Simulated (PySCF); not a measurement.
Work out the structure from these simulated measurements.

Elements present: B, C, H, N and O. Monoisotopic mass: 125.1012 u.

| Property | Result |
| --- | --- |
| Valence photoelectron | vertical ionisation energy: 9.10 eV [ΔSCF wB97X-D/def2-SVPD] |
| NMR, other nuclei | isotropic shieldings of nuclei other than C and H, by class: 71 (1 B), 180 (1 N), 167 (1 O) ppm [GIAO PBE/pcSseg-1] |
| Rotational structure | rotational constants A, B, C: 2.241, 1.063, 0.782 GHz [PBE0-D3(BJ)/def2-SVP] |
| Triplet | lowest triplet excitation (Tamm–Dancoff): 5.43 eV [TDA wB97X-D/def2-SVPD] |
| XPS | B1s 196.0, C1s 289.9, C1s 290.0, C1s 290.6, C1s 291.2, C1s 291.5, C1s 292.1, N1s 404.7, O1s 537.8 eV [ΔSCF SCAN, pcX-2 on the ionised atom, pcseg-1 elsewhere, spin-free X2C] |
| Polarisability | 98.2 au [wB97X-D/def2-SVPD] |
| UV, first state | lowest singlet excitation: 6.50 eV (191 nm, f = 0.000) [TDDFT wB97X-D/def2-SVPD] |
| 13C NMR | chemical shifts (computed TMS as zero) by class: 84.0 (1 C), 81.8 (1 C), 72.1 (1 C), 32.5 (1 C), 25.5 (1 C), 5.1 (1 C) ppm [GIAO PBE/pcSseg-1] |

The electronic properties come from PySCF, for the isolated species, density fitting. Levels stand in brackets. The structure is a single PBE0-D3(BJ)/def2-SVP conformer in the gas phase; no vibrational or solvent corrections. NMR classes are plain means over equivalent atoms (diastereotopic ones count apart unless rotation or inversion swaps them), as if these changed places fast.

Question: Which formula fits the mass and the elements?

Answer: C6H12BNO (calculated 125.1012). No other formula that holds each of these elements comes within 0.0003 u with a fitting electron parity and a possible valence count.

Question: Give a SMILES that accounts for the data.

Answer: Numbering: `[CH3:1][C:2]#[C:3][CH2:4][C@@H:5]([CH3:6])[O:7][BH:8][NH2:9]`. 6 carbons fall into 6 classes; from least to most shielded: alkyne carbon [C3] (84.0 ppm), alkyne carbon [C2] (81.8 ppm), sp3 carbon bound to oxygen [C5] (72.1 ppm), propargylic carbon [C4] (32.5 ppm), methyl carbon [C6] (25.5 ppm), propargylic carbon [C1] (5.1 ppm). The other shieldings belong to: 71 ppm, three-coordinate boron [B8]; 180 ppm, boron-bound nitrogen [N9]; 167 ppm, boron-bound oxygen [O7]. The core levels belong to: B1s 196.0 eV, three-coordinate boron [B8]; C1s 289.9 eV, alkyne carbon [C3]; C1s 290.0 eV, alkyne carbon [C2]; C1s 290.6 eV, methyl carbon [C6]; C1s 291.2 eV, propargylic carbon [C4]; C1s 291.5 eV, propargylic carbon [C1]; C1s 292.1 eV, sp3 carbon bound to oxygen [C5]; N1s 404.7 eV, boron-bound nitrogen [N9]; O1s 537.8 eV, boron-bound oxygen [O7]. The hole state at 290.0 eV has ⟨S²⟩ = 0.84 against 0.75, so that value is less sure. The hole state at 289.9 eV has ⟨S²⟩ = 0.84 against 0.75, so that value is less sure. The first electron is taken from the HOMO, whose largest Löwdin shares are 0.26 on an alkyne carbon, 0.24 on an alkyne carbon, 0.14 on the boron-bound nitrogen and 0.08 on the boron-bound oxygen. The optimised geometry has point group C1 and is an asymmetric top. Structure: `C[C@H](CC#CC)OBN`. Computed isomers that give other values at the same levels: `C/C=C/N(C=O)B(C)C` (13C chemical shifts (computed TMS as zero) by class: 164.8 (1 C), 138.2 (1 C), 125.4 (1 C), 19.2 (1 C), 11.5 (2 C) ppm); `C[NH2+][B@H-](C)c1ccco1` (13C chemical shifts (computed TMS as zero) by class: 170.6 (1 C), 142.3 (1 C), 118.7 (1 C), 113.1 (1 C), 32.4 (1 C), 6.7 (1 C) ppm); `C/C=C\N(C=O)B(C)C` (13C chemical shifts (computed TMS as zero) by class: 161.5 (1 C), 133.4 (1 C), 132.4 (1 C), 17.0 (1 C), 7.9 (2 C) ppm). The assignments are read from this structure; whether some other isomer fits the data as well wasn't checked. The mirror image fits equally.

Shape of the structure used: `[CH3:1][C:2]#[C:3][CH2:4][C@@H:5]([CH3:6])[O:7][BH:8][NH2:9]`: C3–C4–C5–C6 175°, C4–C5–O7–B8 100°, C5–O7–B8–N9 -7°, H–N9–B8–O7 -13°, H–N9–B8–O7 180°.

Timing: 7 timed runs behind this (inputs of 21 atoms) took 53 s to 15 min of wall time each (median 95 s), on one thread of various Arm Neoverse processors. Among them: PBE/pcSseg-1 NMR shielding (4 runs), 53 to 95 s each; PBE0-D3(BJ)/def2-SVP geometry optimisation, 4.4 min; TDDFT wB97X-D/def2-SVPD, 15 min. The times give a sense of scale, and aren't a controlled comparison. The hosts were shared with other jobs, which can slow a run.
